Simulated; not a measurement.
Numerical settings for neutral seaborgium, [Rn] 5f14 6d4 7s2. Method: Dirac Kohn-Sham, PBE, spin-unpolarised, spherical densities, point nucleus; open shells fill j = l - 1/2 first; computed with a radial shooting solver on a logarithmic mesh with Libxc functionals. The defaults (mesh step 0.008 in ln r, mesh end at 40 bohr or more with all orbitals vanishing there, Anderson mixing 0.5 over 9 steps, residual threshold near 1e-9 with the energy settled to 1e-9 hartree or 1e-11 of itself, here a cap of 50 iterations) give E = -40828.344 hartree and 6d3/2 at -3.964 eV in 15 iterations. Run on one thread of a shared host, so times are rough (Arm Neoverse N1): 0.33 s of CPU time, 0.33 s wall, 15 iterations on 2728 mesh points. Changes against that run (0 stands for a change within the tolerance of the run):

setting,iterations,converged,E (mhartree),e(6d3/2) (meV),CPU (s)
mesh step in ln r 0.2,4,no,diverged,-,0.02
mesh step in ln r 0.12,4,no,diverged,-,0.02
mesh step in ln r 0.02,15,yes,+0.0033,0,0.15
mesh end (bohr) 20,15,yes,0,0,0.31
mesh end (bohr) 5,16,yes,+173,+3.06e+03,0.29
residual threshold 0.01,10,yes,0,-4.38,0.26
residual threshold 0.001,10,yes,0,-4.38,0.26
mixing 0.01,50,no,0,0,0.85
"linear mixing, mixing 0.05",50,no,+13.3,-222,0.86
"linear mixing, mixing 0.2",50,no,0,-0.0442,0.76
mixing history 2,24,yes,0,0,0.43
iteration cap 8,8,no,+0.00412,-20.6,0.18

Settings that end as converged yet miss the energy by more than 1 mhartree: mesh end (bohr) 5 (+0.173 hartree). A mesh that ends early acts as a hard wall.
